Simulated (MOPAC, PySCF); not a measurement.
C4H14InN3, SMILES `C[N](C)[In]([NH2])[N](C)C`, neutral singlet in the gas phase. 

Cartesian coordinates (Å):
```xyz
22

C      2.9992     0.4917    -0.4262
N      1.7901    -0.1010     0.0692
C      1.9817    -1.3998     0.6473
In    -0.0211     0.7772    -0.2022
N     -0.1623     2.7820    -0.5613
N     -1.7569    -0.2218     0.1325
C     -3.0018     0.4848     0.2438
C     -1.9016    -1.6486     0.1398
H      2.8118     1.4908    -0.8515
H      3.4800    -0.1151    -1.2241
H      3.7594     0.6173     0.3739
H      2.7197    -1.3740     1.4769
H      2.3579    -2.1484    -0.0838
H      1.0451    -1.7954     1.0686
H     -0.8811     3.0452    -1.2315
H      0.7027     3.2381    -0.8406
H     -2.8434     1.5750     0.2467
H     -3.7026     0.2535    -0.5879
H     -3.5380     0.2344     1.1839
H     -2.5530    -2.0129    -0.6841
H     -2.3554    -2.0188     1.0841
H     -0.9305    -2.1540     0.0264
```
Charge 0, multiplicity 1.

All levels are single points at this geometry (PBE0-D3(BJ)/def2-SVP); Pople sets use spherical d functions. Orbital energies aren't observables, and empty levels follow the basis.

```csv
level,HOMO (eV),LUMO (eV),gap (eV),dipole (D),"vertical IE, Delta-SCF (eV)"
B3LYP-D3(BJ)/def2-TZVP in PySCF,-5.41,-1.07,4.33,1.18,7.10
M06-2X/def2-TZVP in PySCF,-6.91,-0.18,6.73,1.27,7.57
B3LYP/6-311+G** (LANL2DZ on In) in PySCF,-5.44,-1.09,4.35,1.27,–
B3LYP/6-31G* (LANL2DZ on In) in PySCF,-5.08,-0.47,4.62,1.38,6.88
SVWN5/6-31G* (LANL2DZ on In) in PySCF,-4.09,-1.25,2.84,1.33,–
PM3 in MOPAC,-8.21,-1.61,6.60,0.94,–
```
